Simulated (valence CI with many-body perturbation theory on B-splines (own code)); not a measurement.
# Ts¹⁰³⁺: electric-dipole lines

Calculated by relativistic CI+MBPT: four valence electrons over a frozen Dirac-Fock core [Ne], a basis of 11 s, 11 p, 9 d, 7 f, 5 g, 2 h, 1 i functions for each j, with the one-electron correlation potential Σ1 (screened to all orders), the two-electron term Σ2, the three-electron term Σ3, Breit, model QED; selected single and double excitations, second order for the rest (own B-spline code, finite nucleus).

No measured spectrum was set against this ion. As an estimate, large intervals hold to a few tenths of a per cent, small ones and those within an open d or f shell to about a per cent. The start configuration was taken from a lighter ion of the sequence.

Lines 101 to 150 of 234 in falling wavelength, among levels below 9509.9 eV, chosen from the strongest by gf and those to the six lowest levels. Wavelengths and rates use the calculated energies. Electric multipoles are in the length gauge, E1 and E2 with the static RPA response of the core. Weak lines are less certain than strong ones. Lines between different terms over intervals too small for the method are left out, as are lines whose strength nearly cancels. The highest levels of a list are the least certain.

Levels are named by their leading jj configuration (3d3/2^4 stands for four electrons in 3d with j = 3/2), which in mixed levels can hold well under half, so a name can repeat and another be missing. Letters in brackets count levels of one name in rising energy.

```csv
λ vac (Å),Upper,Lower,A (s⁻¹),log gf,Branch %
2.933,(3s 3p1/2 3p3/2 3d5/2) J=3 [c],(3s^2 3p1/2 3d5/2) J=2,1.77e+14,0.20,93.8
2.932,(3s 3p1/2 3p3/2 3d3/2) J=1 [d],(3s^2 3p1/2 3d3/2) J=1,7.07e+13,-0.56,11.6
2.930,(3s 3p1/2 3p3/2 3d3/2) J=1 [a],(3s 3p1/2^2 3p3/2) J=2,3.79e+12,-1.83,48.2
2.928,(3s 3p1/2 3p3/2 3d5/2) J=1 [b],(3s^2 3p1/2 3d5/2) J=2,8.22e+13,-0.50,93.7
2.927,(3s 3p1/2 3p3/2 3d3/2) J=2 [b],(3s^2 3p1/2 3d3/2) J=2,1.06e+14,-0.17,75.2
2.927,(3s 3p1/2 3p3/2 3d3/2) J=0 [b],(3s^2 3p1/2 3d3/2) J=1,1.24e+14,-0.80,24.5
2.925,(3s 3p1/2^2 3p3/2) J=1,(3s^2 3p1/2^2) J=0,7.20e+13,-0.56,99.8
2.924,(3s 3p1/2 3p3/2^2) J=2 [b],(3s^2 3p1/2 3p3/2) J=2,1.45e+14,-0.03,95.6
2.924,(3p1/2^2 3p3/2 3d3/2) J=3,(3s 3p1/2^2 3d3/2) J=2,4.83e+13,-0.36,97.5
2.923,(3s 3p1/2 3p3/2 3d3/2) J=3 [a],(3s 3p1/2^2 3p3/2) J=2,4.18e+12,-1.43,44.4
2.921,(3s 3p1/2 3p3/2^2) J=1 [a],(3s^2 3p1/2 3p3/2) J=2,1.17e+11,-3.35,0.1
2.921,(3p1/2^2 3p3/2 3d3/2) J=1,(3s 3p1/2^2 3d3/2) J=2,3.29e+13,-0.90,37.7
2.918,(3p1/2^2 3p3/2 3d3/2) J=0,(3s 3p1/2^2 3d3/2) J=1,4.51e+13,-1.24,98.7
2.916,(3s 3p1/2 3p3/2 3d3/2) J=3 [b],(3s^2 3p1/2 3d3/2) J=2,1.88e+14,0.22,62.5
2.916,(3s 3p1/2 3p3/2^2) J=2 [b],(3s^2 3p1/2 3p3/2) J=1,6.08e+12,-1.41,4.0
2.916,(3s 3p1/2 3p3/2 3d5/2) J=2 [c],(3s^2 3p1/2 3d5/2) J=3,1.20e+13,-1.12,16.9
2.915,(3p1/2^2 3p3/2^2) J=0,(3s 3p1/2^2 3p3/2) J=1,1.30e+14,-0.78,99.3
2.914,(3s 3p1/2 3p3/2 3d5/2) J=3 [d],(3s^2 3p1/2 3d5/2) J=3,1.17e+14,0.02,60.9
2.913,(3s 3p1/2 3p3/2 3d3/2) J=2 [b],(3s 3p1/2^2 3p3/2) J=1,1.18e+13,-1.12,8.4
2.912,(3s 3p1/2 3p3/2^2) J=1 [a],(3s^2 3p1/2 3p3/2) J=1,1.16e+14,-0.36,99.5
2.912,(3s 3p1/2 3p3/2 3d5/2) J=2 [c],(3s^2 3p1/2 3d5/2) J=2,5.16e+13,-0.48,72.9
2.911,(3s 3p1/2 3d3/2^2) J=2 [b],(3s 3p1/2^2 3d3/2) J=1,1.28e+14,-0.09,98.5
2.911,(3s 3p1/2 3p3/2 3d5/2) J=1 [c],(3s^2 3p1/2 3d5/2) J=2,3.35e+13,-0.89,85.6
2.911,(3s 3p1/2 3p3/2 3d5/2) J=3 [d],(3s^2 3p1/2 3d5/2) J=2,6.84e+13,-0.22,35.7
2.910,(3p1/2^2 3p3/2 3d3/2) J=1,(3s 3p1/2^2 3d3/2) J=1,5.35e+13,-0.69,61.4
2.908,(3s 3p1/2 3p3/2 3d3/2) J=1 [b],(3s^2 3p1/2 3d3/2) J=2,2.34e+14,-0.05,70.9
2.906,(3p1/2^2 3p3/2^2) J=2,(3s 3p1/2^2 3p3/2) J=2,2.70e+13,-0.77,23.7
2.906,(3s 3p1/2 3p3/2 3d3/2) J=3 [c],(3s^2 3p1/2 3d3/2) J=2,1.32e+14,0.07,45.7
2.905,(3s 3p1/2 3p3/2^2) J=1 [b],(3s^2 3p1/2 3p3/2) J=2,2.96e+14,0.05,79.4
2.904,(3s 3p1/2 3p3/2 3d3/2) J=1 [c],(3s^2 3p1/2 3d3/2) J=2,1.02e+14,-0.41,35.4
2.903,(3s 3p1/2 3p3/2 3d5/2) J=2 [d],(3s^2 3p1/2 3d5/2) J=3,2.32e+14,0.17,77.4
2.902,(3s 3p1/2 3d3/2^2) J=3,(3s 3p1/2^2 3d3/2) J=2,2.55e+14,0.35,99.8
2.899,(3s 3p1/2 3p3/2 3d5/2) J=2 [d],(3s^2 3p1/2 3d5/2) J=2,6.06e+13,-0.42,20.2
2.899,(3s 3p1/2 3p3/2 3d3/2) J=2 [c],(3s^2 3p1/2 3d3/2) J=2,4.58e+13,-0.54,10.3
2.897,(3s 3p1/2 3p3/2^2) J=1 [b],(3s^2 3p1/2 3p3/2) J=1,7.63e+13,-0.54,20.5
2.894,(3s 3p1/2 3p3/2 3d3/2) J=1 [b],(3s 3p1/2^2 3p3/2) J=1,1.16e+13,-1.36,3.5
2.890,(3s 3p1/2 3p3/2 3d3/2) J=1 [c],(3s 3p1/2^2 3p3/2) J=1,1.44e+12,-2.27,0.5
2.885,(3s 3p1/2 3p3/2 3d3/2) J=2 [b],(3s 3p1/2^2 3p3/2) J=2,2.26e+13,-0.85,16.0
2.885,(3s 3p1/2 3p3/2 3d3/2) J=2 [c],(3s 3p1/2^2 3p3/2) J=1,1.05e+13,-1.18,2.4
2.882,(3s^2 3d3/2^2) J=2,(3s^2 3p1/2 3d3/2) J=1,5.80e+14,0.56,69.0
2.874,(3s 3p1/2 3p3/2 3d3/2) J=3 [b],(3s 3p1/2^2 3p3/2) J=2,1.12e+14,-0.01,37.4
2.871,(3s 3p1/2 3p3/2 3d3/2) J=2 [d],(3s^2 3p1/2 3d3/2) J=2,1.34e+14,-0.08,23.1
2.868,(3s^2 3p3/2 3d3/2) J=3,(3s^2 3p1/2 3p3/2) J=2,2.45e+14,0.33,99.8
2.866,(3s 3p1/2 3p3/2 3d3/2) J=1 [d],(3s^2 3p1/2 3d3/2) J=2,3.05e+12,-1.95,0.5
2.866,(3s 3p1/2 3p3/2 3d3/2) J=1 [b],(3s 3p1/2^2 3p3/2) J=2,8.26e+13,-0.52,25.0
2.864,(3s 3p1/2 3p3/2 3d3/2) J=3 [c],(3s 3p1/2^2 3p3/2) J=2,1.56e+14,0.13,54.1
2.864,(3s^2 3d3/2 3d5/2) J=3,(3s^2 3p1/2 3d5/2) J=3,2.99e+14,0.41,63.3
2.862,(3s 3p1/2 3p3/2 3d3/2) J=1 [c],(3s 3p1/2^2 3p3/2) J=2,1.85e+14,-0.17,63.9
2.860,(3s 3p1/2 3d3/2^2) J=1 [a],(3s 3p1/2^2 3d3/2) J=2,1.98e+14,-0.14,56.7
2.860,(3s^2 3d3/2 3d5/2) J=3,(3s^2 3p1/2 3d5/2) J=2,1.68e+14,0.16,35.7
```

Question: How does gf follow from A for the line at 2.915 Å?

Answer: gf = 1.4992 × (2J+1)_upper × A / σ², with σ = 34306442 cm⁻¹ and 2J+1 = 1: gf = 0.166.

The run behind this took 3.1 min of wall time on one thread of Arm Neoverse V2. The host was shared, so the time is rough.
